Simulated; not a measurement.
Computed with an electronic-structure code on PBE0-D4/def2-TZVP structures; ΔE is electronic, products minus reactants. CCSD(T)/CBS adds triple-zeta CCSD(T) − MP2 to the extrapolated MP2 energy (def2 sets, frozen cores). This one scheme is used for every species, atoms too. Functionals use def2-TZVPP. B3LYP here is the variant with VWN-RPA as its local correlation; programs differ in this. HSE06 is defined as in plane-wave codes. No spin–orbit coupling; open shells (•) take unrestricted orbitals. Spin–orbit coupling would lower the free atoms: a little for C, F, S; clearly for Ga. Bonds to Ga are less sure, by a few kJ/mol each and by 10 to 20 or more in all where they break to atoms, as the def2 sets lack core-valence functions. Scalar relativity is left out up to krypton. One conformer a species, not always the lowest.

Consider the atomization: `[CH3][Ga]([F])[SH]` → C• + F• + Ga• + 4 H• + S•.

```json
{"level": "B3LYP-D4", "ΔE (kJ/mol)": "2677.5"}
{"level": "HSE06-D4", "ΔE (kJ/mol)": "2694.8"}
{"level": "CAM-B3LYP-D4", "ΔE (kJ/mol)": "2697.8"}
{"level": "ωB97X-V", "ΔE (kJ/mol)": "2714.9"}
{"level": "revPBE", "ΔE (kJ/mol)": "2625.0"}
{"level": "B3LYP", "ΔE (kJ/mol)": "2652.8"}
{"level": "LC-ωPBE", "ΔE (kJ/mol)": "2695.7"}
{"level": "MP2/def2-TZVPP", "ΔE (kJ/mol)": "2705.6"}
```

Problem. What does CCSD(T)/CBS give? (Best estimate.)

Solution. The program gave: +2715.8 kJ/mol. The listed levels differ from it by -38.3, -21.0, -18.0, -0.9, -90.8, -63.0, -20.1, -10.2 kJ/mol.

Largest T1 diagnostic among the species: 0.013.

From PBE to PBE0 (25 % exact exchange), in def2-TZVPP and without D4, ΔE moves by −40.6 kJ/mol: exact exchange takes away binding that semilocal exchange gives to molecules. Leaving LDA and LC-ωPBE aside and taking each functional with its dispersion term where it has one, the values, not all of them listed here, spread over 126.1 kJ/mol, from BHLYP-D4 to PBE-D4. LDA lies +362.8 kJ/mol from PBE without D4, its usual overbinding. At CCSD(T), def2-SVP lies −160.1 kJ/mol from the extrapolated value and def2-TZVPP −61.5 kJ/mol: correlation converges slowly with the basis, and small sets miss more of it in the bonded molecule than in its fragments.

For atomizations the MP2-based limit and the directly extrapolated one differ by several kJ/mol either way, and by 10 to 25 for some Ge, Se and Sn compounds, so smaller differences from it don't rank the levels.

Wall-clock times of runs on species here (8 atoms): PBE-D4/def2-TZVPP single point, 1.9 s; PBE0-D4/def2-TZVPP single point, 2.4 s; CAM-B3LYP-D4/def2-TZVPP single point, 2.9 s; CCSD(T)/def2-SVP single point, 4.1 s; CCSD(T)/def2-TZVPP single point, 82 s; PBE0-D4/def2-TZVP vibrational analysis, 93 s. They ran on 4 threads of Arm Neoverse V1 (where recorded). Some hosts were shared, so the times are rough. The program was a development build.
